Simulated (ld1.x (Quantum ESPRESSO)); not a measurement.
**Transferability test, TM potential for Am**

* Element: Am (Z = 95)
* Generator: ld1.x (Quantum ESPRESSO) 7.5
* Type: norm-conserving Troullier–Martins (Kleinman–Bylander form)
* Functional: PBE
* Relativity: fully relativistic
* Frozen core: [Rn] 5f6
* Valence charge: 3
* Reference configuration: 6d1 7s2 7p0
* Partial waves: 7p (bound, empty): rc 3.70 bohr; 6d (bound): rc 3.75 bohr; 7s (bound): rc 2.75 bohr
* Local potential: the s channel
* Core correction: Bessel-smoothed model core inside 1.30 bohr

Open shells are filled in proportion to 2j + 1 (rel_dist='average').

Energies are relative to the spin-unpolarised reference configuration 6d1 7s2 7p0; without spin polarisation the order of configurations can differ from experiment.

| valence configuration | charge | ΔE all-electron (eV) | error AE − PS (meV) |
| --- | --- | --- | --- |
| 6d1 7s1 7p0 | +1 | 7.043 | -18 |
| 6d1 7s0 7p0 | +2 | 19.689 | -131 |
| 6d1 7s1.5 7p0 | +0.5 | 2.860 | -3.1 |
| 6d1 7s1 7p1 | 0 | 3.382 | -11 |
| 6d2 7s1 7p0 | 0 | 2.397 | -23 |
| 6d1 7s0 7p2 | 0 | 6.977 | -50 |
| 6d2 7s0 7p0 | +1 | 9.009 | -36 |

The run behind this took 2.7 s of wall time on one thread (processor not recorded).
